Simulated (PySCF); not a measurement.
Gas-phase reaction: 4 BrF + 2 CF ⇌ 2 CF3Br + Br2

Energies from PySCF, thermal terms from the rigid-rotor harmonic-oscillator model, ideal gas at 1 bar. † marks an energy on the PBE0/def2-TZVP geometry and frequencies; other levels use their own. MP2 freezes the core. 6-31G* has spherical d functions here. Open shells (unrestricted): CF (multiplicity 2); the rest are closed-shell singlets. Spin-orbit splitting is ignored; it lowers the true energy and changes the entropy of CF. B3LYP is the form with VWN-RPA correlation. Br: all electrons, no relativistic terms. MP2 isn't extrapolated to the basis-set limit.

B3LYP/def2-TZVP† gives ΔH°(298 K) = -1465 kJ.

### Question
What do BLYP/def2-TZVP†, B3LYP/6-31G*, MP2/def2-SVP† give?

### Answer
BLYP/def2-TZVP†: -1390 kJ; B3LYP/6-31G*: -1569 kJ; MP2/def2-SVP†: -1680 kJ. For scale, ΔH°(298 K) is -1465 kJ at this level, -1540 kJ at ωB97M-V/def2-TZVP†, and runs from -1772 to -1390 kJ over the 20 levels computed.
